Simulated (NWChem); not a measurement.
|  | SMILES | formula | geometry optimised at |
|---|---|---|---|
| A | [NH]=[W]([F])([F])=[S] | WNHSF2 | PBE0/def2-SVP |
| B | F[Si@H](O)C(F)=C | C2H4F2OSi | B3LYP/6-31G* (spherical d) |
| C | [Ta]([F])(=[NH])([F])[OH] | TaNH2OF2 | PBE0/def2-SVP |
| D | [NH2][Ge][SiH3] | GeSiNH5, singlet | PBE0/def2-SVP |

Problem. Rank by dipole moment, lowest first, as NWChem gives it at PBE/def2-SVP; def2 core potentials past Kr. Flexible species stand in one conformer each, which need not be the lowest.

Solution. B (1.47 D), A (1.78 D), D (2.28 D), C (2.56 D)
